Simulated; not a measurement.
`OC(=S)O[SiH3]` + `OB(S)Cl` → `[SiH3]OB(S)Cl` + `OC(O)=S`  (ligand exchange at the Si–O bond)

Program: an electronic-structure code. Geometries: PBE0-D4/def2-TZVP. ΔE: electronic, gas phase. CCSD(T)/CBS adds triple-zeta CCSD(T) − MP2 to the extrapolated MP2 energy (def2 sets, frozen cores). Functionals use def2-TZVPP. B3LYP here is the variant with VWN-RPA as its local correlation; programs differ in this. One conformer a species, not always the lowest.

`OC(=S)O[SiH3]`:

Cartesian coordinates in Å:
```
O -0.447 -2.203 -0.561
C -0.210 -0.902 -0.584
S -0.146 0.014 -1.947
O -0.035 -0.453 0.632
Si 0.287 1.197 0.890
H -0.568 -2.483 -1.477
H 1.563 1.576 0.250
H 0.407 1.235 2.364
H -0.852 2.019 0.434
```

`OB(S)Cl`:

Z-matrix (Å, degrees):
```
B
S 1 1.800
Cl 1 1.770 2 117.6
O 1 1.348 2 121.5 3 180.0
H 2 1.344 1 94.9 3 -180.0
H 4 0.962 1 113.2 2 -180.0
```

`[SiH3]OB(S)Cl`:

```xyz
9

Si    1.589    0.350   -0.285
O     0.270    0.203    0.704
B    -1.022   -0.141    0.616
S    -1.750   -0.655   -0.963
Cl   -2.006   -0.081    2.082
H     1.902    1.791   -0.418
H     2.709   -0.369    0.362
H     1.295   -0.238   -1.616
H    -2.986   -0.859   -0.483
```

`OC(O)=S`:

Cartesian coordinates in Å:
```
O -0.995 -0.136 0.269
C 0.314 -0.116 0.007
O 0.637 0.963 -0.682
S 1.372 -1.260 0.471
H -1.169 -0.943 0.772
H -0.159 1.491 -0.837
```

Q: Is it downhill or uphill in electronic energy at CCSD(T)/CBS, and by how much? (Best estimate.)

A: the program gave: Uphill: ΔE = +11.6 kJ/mol.

Q: What do these levels give: r2SCAN-D4, PBE0-D4, B3LYP-D4, ωB97X-V, r2SCAN, HF/def2-TZVPP, SCS-MP2/def2-TZVPP, CCSD/def2-TZVPP, CCSD(T)/def2-TZVPP, SCS-MP2/def2-QZVPP, HF/CBS(def2), MP2/CBS(def2)? (An estimate is asked.)

A: The calculation gave: r2SCAN-D4 11.9, PBE0-D4 12.9, B3LYP-D4 8.7, ωB97X-V 11.9, r2SCAN 12.0, HF/def2-TZVPP 4.0, SCS-MP2/def2-TZVPP 11.0, CCSD/def2-TZVPP 10.4, CCSD(T)/def2-TZVPP 12.0, SCS-MP2/def2-QZVPP 10.3, HF/CBS(def2) 3.0, MP2/CBS(def2) 12.6 kJ/mol.

Largest T1 diagnostic among the species: 0.016.

In def2-TZVPP, CCSD(T) changes the Hartree–Fock value by +8.1 kJ/mol (the triples alone add +1.6 kJ/mol) and MP2 changes it by +9.1 kJ/mol.

Wall-clock times of runs on species here (6 to 9 atoms): PBE0-D4/def2-TZVPP single point (4 runs), 1.2 to 3.6 s each; B3LYP-D4/def2-TZVPP single point (4 runs), 1.5 to 5.5 s each; wB97X-V/def2-TZVPP single point (4 runs), 2.9 to 9 s each; MP2/def2-QZVPP single point (4 runs), 7 to 20 s each; PBE0-D4/def2-TZVP vibrational analysis (3 runs), 34 s to 2.2 min each; CCSD(T)/def2-TZVPP single point (4 runs), 15 s to 2.1 min each. They ran on 2 to 4 threads of Arm Neoverse V1 or Intel Xeon Platinum 8581C (where recorded). Some hosts were shared, and the program was a development build.
